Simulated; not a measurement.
Gas-phase electronic energies from the program, PBE0-D4/def2-TZVP geometries. CCSD(T)/CBS is the MP2 limit (def2-TZVPP, def2-QZVPP) plus CCSD(T) − MP2 in def2-TZVPP, frozen cores. Functionals use def2-TZVPP. One conformer a species, not always the lowest.

Reaction (isomerisation): `C[Si](F)([SiH3])S` → `CS[SiH](F)[SiH3]`

| level | ΔE (kcal/mol) |
| --- | --- |
| ωB97M-V | 16.3 |
| r2SCAN | 16.2 |
| HF/def2-TZVPP | 14.5 |
| CCSD/CBS(def2) | 15.7 |

(1) What does CCSD(T)/CBS give? (An estimate is asked.)

Largest T1 diagnostic among the species: 0.012.

## Answers

(1) Computed: +15.6 kcal/mol. The listed levels differ from it by 0.7, 0.6, -1.1, 0.1 kcal/mol.

In def2-TZVPP, CCSD(T) changes the Hartree–Fock value by +1.4 kcal/mol (the triples alone add −0.1 kcal/mol) and MP2 changes it by +1.6 kcal/mol.

CCSD(T)/CBS has its own doubt, a few kJ/mol and more with outer-core shells, so smaller differences from it don't rank the levels.

Wall-clock times of runs on species here: CCSD(T)/def2-TZVPP single point (2 runs), 2.3 to 3.6 min each. They ran on 4 threads of Arm Neoverse V2 or Intel Xeon Platinum 8488C. Shared hosts; development build.
